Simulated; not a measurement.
The gradient vanishes at this geometry of [AlH3Cl]− (point group C2v).

```xyz
5

Al    -0.2051     0.0000     0.0000
Cl     2.2117     0.0000     0.0000
H     -0.0537     1.6306     0.0000
H     -1.8994     0.0000     0.0000
H     -0.0537    -1.6306     0.0000
```
Charge -1, spin multiplicity 1.

Question: A frequency calculation with PBE-D3(BJ)/def2-TZVPD, restricted follows. What does it show?

Answer: First-order saddle, 658i cm⁻¹. Harmonic wavenumbers (cm⁻¹): 658i, 232, 547, 669, 846, 983, 1442, 1656, 1682. The lowest imaginary mode moves mainly H4, H3, H5. Stepping along it and relaxing lowers the energy by 38.8 kcal/mol: the bonds are kept, in a shape that is tetrahedral (that point against this one: Al–Cl 2.26 against 2.42 Å; Al–H 1.64 against 1.64/1.69 Å; sorted bond angles differing by up to 73°), and the point group is then C3v (minimum). The finite-difference Hessian keeps the D3 coordination weights fixed.
